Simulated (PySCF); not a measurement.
Ranking problems on computed properties.

All species are isolated and taken at one optimised geometry, non-relativistic unless stated; the electronic structure was computed with PySCF and density fitting.

Dipoles, sizes and rotational constants follow the conformer. The torsions of the flexible species, by atom-mapped SMILES:
- `[CH2:1][O:2][c:3]1[n:4][c:5]([CH2:6][OH:7])[n:8][s:9]1`: C1–O2–C3–N4 -1°, N4–C5–C6–O7 27°, H–O7–C6–C5 -36°
- `[CH3:1][CH:2][CH2:3][CH2:4]/[CH:5]=[N:6]/[SiH3:7]`: C1–C2–C3–C4 85°, C2–C3–C4–C5 -69°, C3–C4–C5–N6 124°
- `[OH:1][C:2]1=[CH:3][CH:4]=[CH:5][CH:6][C+:7]1[OH:8]`: H–O1–C2–C3 0°, H–O8–C7–C6 180°
- `[CH2:1][C@@H:2]([CH3:3])[O:4][SiH2:5][PH2:6]`: C1–C2–O4–Si5 143°, C2–O4–Si5–P6 -178°, H–P6–Si5–O4 180°, H–P6–Si5–O4 -87°
- `[CH3:1][O:2][c:3]1[n:4][c:5]([CH:6][OH:7])[n:8][s:9]1`: C1–O2–C3–N4 0°, N4–C5–C6–O7 0°, H–O7–C6–C5 0°
- `[CH3:1][CH2:2][CH2:3][CH2:4][CH:5][O-:6]`: C1–C2–C3–C4 -179°, C2–C3–C4–C5 -179°, C3–C4–C5–O6 80°
- `[CH3:1][CH2:2][C:3](=[O+:4])[CH2:5][CH3:6]`: C1–C2–C3–O4 24°, C2–C3–C5–C6 -143°
- `[CH3:1][CH+:2][C:3]([CH3:4])[O:5][CH3:6]`: C1–C2–C3–C4 180°, C2–C3–O5–C6 180°
- `[CH3:1][CH2:2][N:3][SiH2:4][NH:5][CH3:6]`: C1–C2–N3–Si4 -30°, C2–N3–Si4–N5 -99°, N3–Si4–N5–C6 64°

(1) Rank by isotropic g value, lowest first (unrestricted B3LYP/pcH-1, mean-field spin–orbit at GFN2-xTB geometries).
A. `C[CH]CC/C=N/[SiH3]` [radical]
B. `COC1=NC([CH]O)=NS1` [radical]
C. `C1=C([C+]([CH]C=C1)O)O` [radical]
D. `O([SiH2]P)[C@H](C)[CH2]` [radical]
E. `[CH2]Oc1nc(CO)ns1` [radical]
F. `C(C)C(=[O+])CC` [radical]
G. `CCCC[CH][O-]` [radical]

(2) Rank by smallest rotational constant, lowest first (GFN2-xTB).
A. `CCCC[CH][O-]` [radical]
B. `CC[N][SiH2]NC` [radical]
C. `[CH2]Oc1nc(CO)ns1` [radical]
D. `C1CCOCC1`
E. `C[CH+][C](C)OC` [radical]

(3) Give the two extremes of that set in cm⁻¹.

Results:

(1) D (2.00244), A (2.00259), E (2.00311), C (2.00341), F (2.00381), G (2.00402), B (2.00427).

(2) C (0.752 GHz), A (1.258 GHz), B (1.429 GHz), E (1.848 GHz), D (2.631 GHz).

(3) `[CH2]Oc1nc(CO)ns1` [doublet state]: 0.0251 cm⁻¹; `C1CCOCC1`: 0.0878 cm⁻¹.

Run times: 10 timed runs behind this (inputs of 14 to 19 atoms) needed 38 s to 1.9 min of wall time each (median 58 s), on one thread of various Arm Neoverse and Intel Xeon processors (where recorded). Some hosts were shared with other jobs, which can slow a run.
